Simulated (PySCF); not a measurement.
Magnetic shielding above rings: a mixed set.

Definitions: NICS(0) = −σiso at the ring centroid; NICS(1) = −σiso and NICS(1)zz = −σzz at ±1 Å along the ring normal z. Level: GIAO PBE0/pcSseg-1 (PySCF, non-relativistic, gas phase) on the PBE0-D3(BJ)/def2-SVP geometries, one conformer each. Spin–orbit coupling is left out although an atom past zinc is present. Atom numbers follow the mapped SMILES.

**Question.** Order these rings by mean NICS(1)zz, lowest (most negative) first (ppm).
A. ring C3–C4–C5–O6–C7 in `[CH3:1][CH2:2][c:3]1[cH:4][cH:5][o:6][cH:7]1`
B. ring N2–C3–C4–N5–C6 in `[SiH3:1][n:2]1[cH:3][cH:4][n:5][cH:6]1`
C. ring C3–C4–C5–C6–S7 in `[SiH3:1][O:2][c:3]1[cH:4][cH:5][cH:6][s:7]1`
D. ring C4–C5–Ge6–C7–C8 in `[F:1][CH:2]([F:3])[C:4]1=[CH:5][GeH2:6][CH:7]=[CH:8]1`
E. ring C3–N4–N5–N6–C7 in `[CH2:1]=[CH:2][c:3]1[n:4][n:5][nH:6][c:7]1[CH:8]([CH3:9])[CH3:10]`
F. ring C2–O3–C4–C6 in `[CH3:1][C@@H:2]1[O:3][C@@H:4]([F:5])[C:6]12[CH2:7][O:8][CH2:9]2`
G. ring C3–C4–C5–C6–C7 in `[OH:1][CH2:2][CH:3]1[CH:4]=[CH:5][CH:6]=[CH:7]1`

**Answer.** B (-31.0), E (-29.8), A (-26.1), C (-23.4), G (-11.3), D (0.2), F (4.3).

```
                   SMILES                                                      ring  NICS(0)  NICS(1)  NICS(1)zz  HOMA  rms pucker (Å)  ring atoms with four or more neighbours
            [SiH3]n1ccnc1       5-membered ring with 2 N; formal bonds all aromatic    -12.9    -11.4      -31.0  0.87            0.00                                        0
       C=Cc1nn[nH]c1C(C)C       5-membered ring with 3 N; formal bonds all aromatic    -11.6    -12.2      -29.8  0.94            0.00                                        0
                CCc1ccoc1         5-membered ring with O; formal bonds all aromatic    -12.1    -10.3      -26.1  0.38            0.00                                        0
           [SiH3]Oc1cccs1         5-membered ring with S; formal bonds all aromatic    -13.1    -10.4      -23.4  0.76            0.00                                        0
              OCC1C=CC=C1    5-membered carbocycle; formal bonds 2 double, 3 single     -3.3     -5.4      -11.3     –            0.00                                        1
FC(F)C1=[CH][GeH2][CH]=C1  5-membered ring with Ge; formal bonds 2 double, 3 single     -0.2     -2.5        0.2     –            0.00                                        1
C[C@@H]1O[C@@H](F)C12COC2           4-membered ring with O; formal bonds all single     -2.0     -0.6        4.3     –            0.03                                        3
```

NICS(0) gives another order. The isotropic NICS(1) gives another order. Over the 4 rings with a HOMA value its correlation coefficient with NICS(1)zz is -0.51. HOMA uses Krygowski's 1993 parameters; it is left out where a ring has a four-coordinate atom, a triple bond, no multiple bond or a kind of bond without parameters. NICS(1) and NICS(1)zz are means over the two faces.

Run times: 7 timed runs behind this (PBE0/pcSseg-1 NMR shielding; inputs of 12 to 21 atoms) needed 13 s to 2.2 min of wall time each (median 25 s), on one thread of Arm Neoverse V1 or Intel Xeon at 2.5 GHz (where recorded). Some hosts were shared with other jobs, which can slow a run.
